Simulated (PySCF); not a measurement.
Cu(SMe2)(OH), C2H7CuOS (singlet state).
Z-matrix (Å and degrees, PBE0-D3(BJ)/def2-SVP geometry), rows numbered from 1:
```
Cu
S   1  2.1758
C   2  1.8094  1  105.24
C   2  1.8098  1  104.98  3  -105.56
H   3  1.0982  2  110.98  1   -50.98
H   3  1.0994  2  109.73  1  -173.54
H   3  1.0979  2  106.71  1    68.03
H   4  1.0982  2  110.93  1    51.41
H   4  1.0994  2  109.74  1   173.87
H   4  1.0977  2  106.74  1   -67.59
O   1  1.7781  2  176.74  3    56.00
H  11  0.9630  1  110.00  3  -133.33
```

Computed at PBE0/pcSseg-1 (pcSseg-2 on Cu) (PySCF, non-relativistic), with Q(63Cu) = −0.22 b, Q(33S) = −0.0678 b, Q(17O) = −0.0256 b: Cu1, 63Cu (I = 3/2): χzz = 43.11 MHz, η = 0.198; S2, 33S (I = 3/2): χzz = 40.59 MHz, η = 0.630; O11, 17O (I = 5/2): χzz = -8.979 MHz, η = 0.730.

Task: Where would the pure quadrupole (NQR) lines of 63Cu at Cu1 fall for the rigid, isolated species?

Result: From ν = (|χ|/2)√(1 + η²/3): ν = 21.70 MHz (copper bonded to O and S).

Task: Find the zero-field quadrupole resonance frequencies of 33S at S2.

Result: From ν = (|χ|/2)√(1 + η²/3): ν = 21.60 MHz (sulfur bonded to 2 C and Cu).

Task: Find the zero-field quadrupole resonance frequencies of 17O at O11.

Result: From the eigenvalues of H = χ/[4I(2I − 1)] × [3Iz² − I(I + 1) + η(Ix² − Iy²)], steps between neighbouring levels, labelled as for η = 0: ±1/2↔±3/2 1.972 MHz, ±3/2↔±5/2 2.483 MHz (oxygen bonded to Cu and H).

In a crystal, neighbours and librations shift these lines. The small basis limits the accuracy of the gradients. Field gradients at transition-metal nuclei can change strongly with the functional.

These values come from a run that also computed NMR shieldings. On one thread of an Arm Neoverse V1, shared host with 64 logical CPUs at a one-minute load of 33, this took 32 s (with the writing of density and orbital grids) and 1.0 GiB of memory at its peak.
